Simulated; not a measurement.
These are the eigenvalues of the occupied orbitals of an atom or ion with whole-number occupations (Ry). Method: Dirac Kohn-Sham, LDA (Slater exchange, Perdew-Wang correlation), spin-unpolarised, spherical densities, finite nucleus; Fermi nuclear charge, rms radius of each element as measured or else 0.836 A^(1/3) + 0.57 fm; computed with a radial shooting solver on a logarithmic mesh with Libxc functionals.

1s1/2: -7026.863
2s1/2: -1273.361
2p1/2: -1225.628
2p3/2: -1034.754
3s1/2: -311.0159
3p1/2: -289.1776
3p3/2: -246.1587
3d3/2: -210.2051
3d5/2: -201.1501
4s1/2: -73.58039
4p1/2: -63.97008
4p3/2: -53.20779
4d3/2: -37.52768
4d5/2: -35.52002
4f5/2: -15.06281
4f7/2: -14.58512
5s1/2: -14.18924
5p1/2: -10.73829
5p3/2: -8.52732
5d3/2: -3.60901
5d5/2: -3.31884
6s1/2: -1.93040
6p1/2: -1.13531
6p3/2: -0.88400
5f5/2: -0.03205
5f7/2: -0.03205

Which element is it, and in what charge state? The configuration may be excited. Open shells, if any, are shared by 2j + 1.

Answer. Z = 85, astatine, charge 0: At in [Hg] 6p4 5f1. The list shows which subshells hold electrons but not how many an open one holds; the 1s level, -3513.4 hartree, gives Z - s = 83.8 by -(Z - s)^2/2, which with screening and relativity narrows Z to a few neighbours, and the depths of the outer levels then fix element, charge and occupations together.

Time and hardware: the calculation behind this needed 0.25 s of wall time on one thread (processor not recorded).
